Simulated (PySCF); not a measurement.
# Worked example: dipole moment from atomic charges

Ga(H)2(Cl)(SH2) (ClGaH4S), SMILES S.[Cl][GaH2] (of its parts, which are bonded in the computed structure), neutral, multiplicity 1. Atoms are numbered in the order given.

```xyz
7

Ga     0.8769     0.0391    -0.1121
H      1.6012    -1.2736     0.3603
H      1.3924     1.5253    -0.0770
Cl    -0.6890    -0.3220    -1.6502
S     -0.9599     0.1820     1.8078
H     -1.3336     1.4495     1.4738
H     -1.7738    -0.3515     0.8464
```

Coordinates come from a PBE-D3(BJ)/def2-SVP optimisation.

Charges (e) from CAM-B3LYP/def2-TZVPD (PySCF):

| atom | ESP fit | IAO |
|---|---|---|
| Ga1 | 0.531 | 0.438 |
| H2 | -0.162 | -0.141 |
| H3 | -0.181 | -0.143 |
| Cl4 | -0.385 | -0.410 |
| S5 | -0.131 | -0.007 |
| H6 | 0.161 | 0.122 |
| H7 | 0.168 | 0.142 |

The dipole moment of the full density is 3.35 D.

What dipole moment does each set of point charges give, and which comes closer to that of the density?


μ = Σ q r, and 1 e Å = 4.8032 D.
ESP fit: Σ q r = (-0.167, 0.225, 0.674) e Å, |μ| = 3.51 D.
IAO: Σ q r = (-0.166, 0.236, 0.875) e Å, |μ| = 4.43 D.
ESP fit comes closer in size. Point charges leave out the atoms' own dipoles (lone pairs, polarised bonds); fits to the potential absorb them, partitions of the density don't.
